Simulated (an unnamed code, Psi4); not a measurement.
Deprotonation enthalpy (H-Si bond) at 298 K: 5 cases among silicon compounds with O, N or halogens, in kcal/mol, species as SMILES. Terms: six Cartesian d functions in 6-31G* and its kin unless marked 5d; spin-orbit terms left out; non-relativistic; valence correlation only; LANL2DZ with its own core potentials from Na on; dispersion terms only where a functional's name holds one. CBS marks a two-point X^-3 extrapolation of the correlation energy; Hartree-Fock from the larger set. Ab initio and DFT rows: single points at B3LYP-D3(BJ) geometries (unnamed code), with unscaled harmonic terms from B3LYP/6-31G* (unnamed code) at its own minima. Anions need diffuse functions, which STO-3G, LANL2DZ, def2-SVP, cc-pVDZ and Pople sets without + lack.

Coupled cluster (unnamed code) is a level with limits of its own, used here on species with T1 under 0.025 (0.045 for open shells) and stable references: CCSD(T)/CBS(aug-cc-pV(T+d)Z,aug-cc-pV(Q+d)Z).

```json
[
 {"species": "Cl[SiH2][SiH3], to [SiH2-][SiH2]Cl + H+", "atoms": "8", "coupled cluster": "352.3", "difference of B3LYP/6-31G* (unnamed code)": "2.1", "difference of HF/LANL2DZ (unnamed code)": "-0.7", "difference of wB97X-D/6-31G* (Psi4)": "3.2", "difference of PBE0/def2-TZVPD (unnamed code)": "-1.7", "difference of wB97M-V/def2-TZVPD (unnamed code)": "-4.4"},
 {"species": "F[SiH2][SiH3] [fluoro(silyl)silane], to F[SiH2][SiH2-] + H+", "atoms": "8", "coupled cluster": "355.3", "difference of B3LYP/6-31G* (unnamed code)": "5.4", "difference of HF/LANL2DZ (unnamed code)": "0.2", "difference of wB97X-D/6-31G* (Psi4)": "6.1", "difference of PBE0/def2-TZVPD (unnamed code)": "-1.9", "difference of wB97M-V/def2-TZVPD (unnamed code)": "-4.5"},
 {"species": "Cl[SiH2][SiH2]Cl, to Cl[SiH-][SiH2]Cl + H+", "atoms": "8", "coupled cluster": "345.6", "difference of B3LYP/6-31G* (unnamed code)": "-0.9", "difference of HF/LANL2DZ (unnamed code)": "-14.4", "difference of wB97X-D/6-31G* (Psi4)": "1.1", "difference of PBE0/def2-TZVPD (unnamed code)": "-1.5", "difference of wB97M-V/def2-TZVPD (unnamed code)": "-5.1"},
 {"species": "F[SiH2][SiH2]F [fluoro(fluorosilyl)silane], to F[SiH-][SiH2]F + H+", "atoms": "8", "coupled cluster": "359.3", "difference of B3LYP/6-31G* (unnamed code)": "5.9", "difference of HF/LANL2DZ (unnamed code)": "-14.0", "difference of wB97X-D/6-31G* (Psi4)": "7.3", "difference of PBE0/def2-TZVPD (unnamed code)": "-2.8", "difference of wB97M-V/def2-TZVPD (unnamed code)": "-6.0"},
 {"species": "[SiH3]NC [N-silylmethanamine], to CN[SiH2-] + H+", "atoms": "10", "coupled cluster": "380.3", "difference of B3LYP/6-31G* (unnamed code)": "4.9", "difference of HF/LANL2DZ (unnamed code)": "3.4", "difference of wB97X-D/6-31G* (Psi4)": "5.9", "difference of PBE0/def2-TZVPD (unnamed code)": "-1.3", "difference of wB97M-V/def2-TZVPD (unnamed code)": "-3.8"}
]
```

| level | cases | mean signed difference | mean absolute difference | median absolute difference | largest absolute difference |
|---|---|---|---|---|---|
| B3LYP/6-31G* (unnamed code) | 5 | 3.48 | 3.84 | 4.90 | 5.9 |
| HF/LANL2DZ (unnamed code) | 5 | -5.10 | 6.54 | 3.40 | 14.4 |
| wB97X-D/6-31G* (Psi4) | 5 | 4.72 | 4.72 | 5.90 | 7.3 |
| PBE0/def2-TZVPD (unnamed code) | 5 | -1.84 | 1.84 | 1.70 | 2.8 |
| wB97M-V/def2-TZVPD (unnamed code) | 5 | -4.76 | 4.76 | 4.50 | 6.0 |

B3LYP/6-31G* lies above in 4 of 5 cases and within 2 kcal/mol in 1; mean signed difference 3.48 kcal/mol, mean absolute 3.84 kcal/mol. These figures hold for the species listed.

How the rows were picked: cases drawn at random among the computed members of the class with clean coupled-cluster diagnostics. The batch they came from held 5 cases of this property in the class: 0 with a tabulated value, 5 with clean coupled cluster alone, 0 with neither, which enter no statistics. The levels are drawn from those run on every case listed, the commonest habits more often. No case is left out for the size of its miss. Left out are saddle points of the reference geometry, anions that the best level run finds unbound, excited spin states, species near biochemistry, 298 K rows of species without real B3LYP wavenumbers, cases with under five habitual levels, runs that failed or that the program found above a lower state of the same kind, table entries that another table contradicts, and a share of species set aside by lot.
